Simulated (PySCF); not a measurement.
Molecule: `CC1=C[C@H](F)CO1`, C5H7FO.

Bonds (- single, = double, # triple, : aromatic): C1-C2, C2=C3, C3-C4, C4-F5, C4-C6, C6-O7, O7-C2. C1 carries H8, H9, H10; C3 carries H11; C4 carries H12; C6 carries H13, H14. Stereochemistry as in CC1=C[C@H](F)CO1. H14 is cis to F5 on the ring; H13 is trans to F5 on the ring.

Frames of a GFN2-xTB Langevin trajectory at 600 K; GIAO PBE0/pcSseg-1 shieldings in PySCF 2.14.0 with density-fitted response routines, gas phase, non-relativistic; equivalent atoms averaged within each frame.

Shifts are taken against calculated references (same method and geometry level): $^{13}$C (186.93 ppm) and $^{1}$H (31.72 ppm) against TMS; CFCl3 for $^{19}$F (170.95 ppm); $^{17}$O (336.08 ppm) against H2O. The references are static minima.

Problem. How do the shifts (ppm) fluctuate along the trajectory?

Solution. 
```csv
time (fs),C2,C3,C4,C6,C1,F5,O7,H12,H11,H13
optimised geometry,172.0,101.8,100.5,79.5,16.6,-171.0,153.8,6.12,5.19,4.55
250,163.3,102.1,98.7,80.6,16.5,-199.6,162.2,6.15,6.03,5.12
425,186.1,113.5,99.4,77.3,15.4,-159.4,141.1,6.07,5.78,4.16
625,184.8,117.6,96.0,70.9,20.2,-183.9,154.9,5.82,5.52,4.70
800,171.3,94.8,101.9,80.5,11.6,-201.5,184.3,7.23,5.12,5.98
1000,165.4,100.6,113.1,73.0,8.7,-171.1,179.6,7.27,4.76,5.00
mean of frames,174.2,105.7,101.8,76.4,14.5,-183.1,164.4,6.51,5.44,4.99
standard deviation,10.7,9.5,6.6,4.4,4.5,18.1,17.8,0.69,0.51,0.66
```

5 frames give an uncertainty of the mean of about the standard deviation over 2.2 at best, since frames this close in time may not be independent; classical motion lacks zero-point vibration, and the reference would need the same averaging.

Time and hardware: 6 timed runs behind this (PBE0/pcSseg-1 NMR shielding; inputs of 14 atoms) needed 14 to 17 s of wall time each (median 16 s), on one thread of AMD EPYC 7R43 (where recorded). Some hosts were shared with other jobs.
